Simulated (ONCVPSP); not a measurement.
## Plane-wave convergence, ONCV potential for Sb

- Element: Sb
- Generator: ONCVPSP 4.0.1
- Type: optimised norm-conserving Vanderbilt (ONCV)
- Functional: revPBE
- Relativity: scalar-relativistic
- Frozen core: [Kr]
- Valence charge: 15
- Reference configuration: 4d10 5s1 5p4
- Partial waves: 5s: rc 1.45 bohr, ncon 3, nbas 7, qcut 4 1/bohr, 1 projector; 5p: rc 2.10 bohr, ncon 4, nbas 9, qcut 4.1 1/bohr, 1 projector; 4d: rc 1.45 bohr, ncon 4, nbas 8, qcut 11.3 1/bohr, 2 projectors, debl 2 Ha
- Local potential: polynomial inside 1.25 bohr (lpopt 5, dvloc0 1 Ha)
- Core correction: polynomial model core, fcfact 0.2

For each optimised wave give the share of its norm inside rc, the residual kinetic energy above qcut (Ha) and the cutoffs (Ha) for errors of 10, 1, 0.1 and 0.01 mHa per electron.

```
         wave  norm inside rc  residual KE  10 mHa  1 mHa  0.1 mHa  0.01 mHa
           5s           0.135      1.3e-02    11.3   71.7     84.9     140.5
           5p           0.258      9.9e-05     2.0    6.4      8.8      24.0
           4d           0.854      2.0e-07    35.5   43.7     50.5      56.1
d projector 2           0.089      1.5e-07    31.0   40.7     48.7      55.3
```

The occupied waves need 72 Ha and 85 Ha for 1 and 0.1 mHa. Note: ghosts flagged at negative energy: s at -118.6 eV, p at -13.0 eV; no localised positive-energy state flagged. A true bound ghost makes a file unfit for plane-wave use. 2 of 4 tests not solved or not reliable.

The ONCVPSP run behind this needed 5 s (wall time) on one thread (processor not recorded).
